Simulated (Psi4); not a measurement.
CH4OZn (SMILES [CH3][Zn][OH]), singlet, geometry from GFN2-xTB (such geometries of metal compounds can be far from the true shape), with bond 4-2 at 1.3 times its length.

Input for Psi4:
```
memory 2 GB

molecule {
0 1
  Zn   -0.01725634    0.01469602    0.17610893
  C    -0.16999058    1.58529776   -1.03868649
  H    -0.89438198    2.31293583   -0.69757834
  H    -0.57114427    1.12702102   -2.31020181
  H     0.78322230    2.08823604   -1.14561464
  O     0.23277667   -1.66790958    0.45013089
  H     0.26515014   -2.24333970    1.20777220
}

set basis def2-sv(p)

energy('blyp')
print_variables()
```

Problem. What dipole moment does Psi4 1.11 with BLYP/def2-SV(P) give?

Solution. 1.95 D

Problem. Estimate the number of basis functions that BLYP/def2-SV(P) returns for this input.

Solution. 60

Problem. Estimate the nuclear repulsion energy that BLYP/def2-SV(P) returns for this input.

Solution. 170.3704 Eh
